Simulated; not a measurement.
Re3+, configuration [Kr] 4d10 4f14 5s2 5p5 5d4 6d1 (not the ground configuration). All-electron calculation, scalar-relativistic Kohn-Sham, PBE, spin-polarised, spherical densities, point nucleus; open shells are filled with parallel spins first (spin-orbit coupling, left out, can overturn this in heavy ions). Program: a radial shooting solver on a logarithmic mesh with Libxc functionals.

Normalised radial functions P(r) = r R(r), r in bohr:

r            5p up    6s up
0.0009123   0.0016   0.0275
0.001246    0.0027   0.0347
0.001703    0.0045   0.0432
0.002326    0.0076   0.0531
0.003178    0.0128   0.0637
0.004342    0.0212   0.0740
0.005979    0.0353   0.0821
0.008168    0.0571   0.0840
0.01116     0.0897   0.0750
0.01524     0.1352   0.0497
0.02083     0.1913   0.0046
0.02845     0.2458  -0.0560
0.03887     0.2696  -0.1130
0.0531      0.2172  -0.1292
0.07255     0.0509  -0.0660
0.09911    -0.1992   0.0705
0.1354     -0.3763   0.1823
0.185      -0.2576   0.1232
0.2547      0.1946  -0.1206
0.348       0.5551  -0.2703
0.4754      0.3429  -0.0711
0.6495     -0.3739   0.3096
0.8874     -0.9822   0.3997
1.212      -1.0237  -0.0043
1.656      -0.6261  -0.5649
2.263      -0.2264  -0.7719
3.091      -0.0440  -0.5366
4.223      -0.0040  -0.2083
5.769      -0.0001  -0.0381
7.881      0.0000  -0.0027
10.77      0.0000  -0.0001

5p up: eigenvalue -86.757 eV, 3 radial nodes at r = 0.0777, 0.225, 0.559 bohr, <r> = 1.18 bohr, 90 % of the charge inside 1.71 bohr. 6s up (empty): eigenvalue -34.505 eV, 5 radial nodes at r = 0.0214, 0.0854, 0.221, 0.504, 1.21 bohr, <r> = 2.40 bohr, 90 % of the charge inside 3.42 bohr.

Time and hardware: the calculation behind this took 0.45 s (wall time) on one thread (processor not recorded).
